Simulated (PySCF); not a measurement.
CH8GeSSi.
InChI=1S/CH8GeSSi/c2-1-4-3/h3H,1,4H2,2H3

Torsions of this conformer, `[SH:1][SiH2:2][CH2:3][GeH3:4]`: S1–Si2–C3–Ge4 -173°, H–S1–Si2–C3 -64°.

The closed-shell ground state was solved at several levels (PySCF, density fitting, gas phase). One conformer (not necessarily the lowest) at the PBE0-D3(BJ)/def2-SVP geometry, without solvent, vibrations or thermal averaging. The calculation is non-relativistic and has no spin–orbit coupling, an omission that weighs most on germanium.

```csv
level,basis functions,total energy (Eh),HOMO (eV),LUMO (eV),gap (eV),dipole (D)
KT3/pcSseg-2,297,-2821.5490,-6.27,-0.87,5.40,1.47
PBE0/pcSseg-1,146,-2806.8004,-7.38,0.17,7.55,1.77
```

(1) Estimate the row for CAM-B3LYP/def2-SVPD, a basis of 173 functions; the other rows only guide the guess.

(2) Over all these levels, which gives the widest orbital gap and which the narrowest?

(3) How far do the dipole and the HOMO energy spread over the levels?

Results:

(1) Total energy -2807.2360 Eh, HOMO -8.67 eV, LUMO 0.69 eV, gap 9.36 eV, dipole 1.52 D.

(2) CAM-B3LYP/def2-SVPD (range-separated hybrid) has the widest, 9.36 eV, and KT3/pcSseg-2 (GGA) the narrowest, 5.40 eV. Functional and basis both differ between the two, so the spread mixes both effects.

(3) The dipole runs from 1.47 to 1.77 D (mean 1.59 D) and the HOMO from -8.67 to -6.27 eV.

Wall-clock times with 12 atoms in the input: PBE0/pcSseg-1 NMR shielding, 36 s; KT3/pcSseg-2 NMR shielding, 88 s; TDDFT CAM-B3LYP/def2-SVPD, 99 s. They ran on one thread of Arm Neoverse N1. This isn't a like-for-like benchmark. The hosts were shared with other jobs, which can slow a run.
